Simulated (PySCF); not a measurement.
## Dipole moment and polarisability of `CCN(C)N[SiH3]`

C3H12N2Si.
Cartesian coordinates in Å at the GFN2-xTB level; atoms count from 1:
```xyz
18
C3H12N2Si angstrom
C     -1.9259   -1.0959    0.1468
C     -1.2630    0.2734    0.1319
N     -0.1452    0.2983   -0.7991
C      0.4021    1.6326   -0.9485
N      0.8420   -0.6465   -0.4370
Si     1.9141   -0.6032    0.9110
H     -2.7920   -1.0835    0.8032
H     -1.2250   -1.8464    0.5012
H     -2.2453   -1.3630   -0.8570
H     -0.9414    0.5455    1.1505
H     -1.9763    1.0259   -0.2132
H      1.2546    1.5837   -1.6239
H     -0.3592    2.2754   -1.3880
H      0.7315    2.0668    0.0061
H      1.1083   -1.1806   -1.2516
H      2.8695    0.5167    0.9200
H      1.1220   -0.5178    2.1408
H      2.6207   -1.8752    0.7952
```

Level: CAM-B3LYP/def2-SVPD (PySCF), static field, nuclei fixed, core orbitals frozen in the response. The polarisability tensor in these axes (au):

```
x   87.84 -0.57  2.69
y   -0.57 80.29 -3.60
z    2.69 -3.60 74.60
```

Task: Diagonalise the tensor; give its mean and Δα, where Δα² is half the sum of the squared differences of the eigenvalues.

Result: Principal values 72.55, 81.61 and 88.58 au; mean 80.91 au = 11.99 Å³ = 13.34 × 10⁻⁴⁰ C²·m²/J; Δα = 13.92 au (17 % of the mean).

Task: What is the dipole moment, and where does it point?

Result: (0.06, 0.49, -0.19) D, 0.53 D in size, pointing from the negative to the positive side. Measured along this direction, the outermost atoms are H8 at the negative end and H13 at the positive end.

Task: Orientational against electronic polarisability at 273 K (dilute gas, rigid molecules)?

Result: In Gaussian units μ²/3kT = 2.51 Å³ against 11.99 Å³, a ratio of 0.21; the Debye molar polarisation (4π/3)N_A(α + μ²/3kT) is 36.6 cm³/mol, leaving out the vibrational part.

Task: Along which axes do the principal values lie, and how far do the nuclei extend along each?

Result: Largest value along (0.96, -0.17, 0.23), where the nuclei span 5.32 Å; middle along (0.24, 0.90, -0.37), 4.61 Å; least along (-0.14, 0.41, 0.90), 3.33 Å. The response follows the extents in order.

Task: What molar refraction does this α imply?

Result: Lorentz–Lorenz: R = (4π/3)N_A α = 2.5225 cm³/(mol·Å³) × 11.99 Å³ = 30.2 cm³/mol, in the limit of long wavelengths.

One conformer (not necessarily the lowest) at the GFN2-xTB geometry, without solvent, vibrations or thermal averaging.

These values come from a run that also computed excited states. Hardware: an AMD EPYC 9R14 with one thread, no GPU, shared host with 192 logical CPUs at a one-minute load of 50. Cost: 38 s wall (grids of density and orbitals included), 1.1 GiB resident at most.
